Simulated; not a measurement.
`O=Cc1ccc(C(=O)c2ccccc2)cc1`. Total charge 0; singlet. Geometry r2SCAN-D4/def2-SVP; atoms count from 1.

```xyz
26

O    -3.706   -3.293    2.272
C    -3.901   -2.545    1.340
C    -2.840   -1.765    0.658
C    -1.508   -1.868    1.089
C    -0.514   -1.127    0.457
C    -0.837   -0.285   -0.625
C     0.201    0.473   -1.404
O     0.028    0.678   -2.596
C     1.435    0.966   -0.719
C     1.470    1.297    0.647
C     2.633    1.826    1.212
C     3.772    2.014    0.423
C     3.742    1.694   -0.941
C     2.576    1.186   -1.511
C    -2.167   -0.210   -1.074
C    -3.164   -0.933   -0.426
H    -4.932   -2.391    0.921
H    -1.282   -2.540    1.923
H     0.527   -1.219    0.782
H     0.576    1.171    1.264
H     2.649    2.096    2.272
H     4.685    2.419    0.869
H     4.631    1.848   -1.559
H     2.520    0.950   -2.577
H    -2.389    0.424   -1.937
H    -4.206   -0.866   -0.760
```

Estimate the Mulliken populations from the PBE0/def2-TZVP orbitals of the program.


```json
{"atom": "O1", "charge (e)": "-0.28"}
{"atom": "C2", "charge (e)": "0.07"}
{"atom": "C3", "charge (e)": "0.16"}
{"atom": "C4", "charge (e)": "-0.17"}
{"atom": "C5", "charge (e)": "-0.23"}
{"atom": "C6", "charge (e)": "0.17"}
{"atom": "C7", "charge (e)": "0.17"}
{"atom": "O8", "charge (e)": "-0.31"}
{"atom": "C9", "charge (e)": "0.15"}
{"atom": "C10", "charge (e)": "-0.25"}
{"atom": "C11", "charge (e)": "-0.11"}
{"atom": "C12", "charge (e)": "-0.11"}
{"atom": "C13", "charge (e)": "-0.11"}
{"atom": "C14", "charge (e)": "-0.18"}
{"atom": "C15", "charge (e)": "-0.17"}
{"atom": "C16", "charge (e)": "-0.17"}
{"atom": "H17", "charge (e)": "0.08"}
{"atom": "H18", "charge (e)": "0.15"}
{"atom": "H19", "charge (e)": "0.16"}
{"atom": "H20", "charge (e)": "0.16"}
{"atom": "H21", "charge (e)": "0.13"}
{"atom": "H22", "charge (e)": "0.13"}
{"atom": "H23", "charge (e)": "0.13"}
{"atom": "H24", "charge (e)": "0.15"}
{"atom": "H25", "charge (e)": "0.15"}
{"atom": "H26", "charge (e)": "0.13"}
```
Mulliken values depend strongly on the basis.

And the Mayer bond orders between heavy atoms (over 0.3)?

O1–C2 2.10 (1.21 Å); C2–C3 0.92 (1.48 Å); C3–C4 1.35 (1.40 Å); C3–C16 1.33 (1.40 Å); C4–C5 1.40 (1.39 Å); C5–C6 1.31 (1.41 Å); C6–C7 0.95 (1.50 Å); C6–C15 1.38 (1.41 Å); C7–O8 2.04 (1.22 Å); C7–C9 0.97 (1.50 Å); C9–C10 1.34 (1.41 Å); C9–C14 1.38 (1.41 Å); C10–C11 1.44 (1.40 Å); C11–C12 1.42 (1.40 Å); C12–C13 1.40 (1.40 Å); C13–C14 1.44 (1.39 Å); C15–C16 1.42 (1.39 Å).
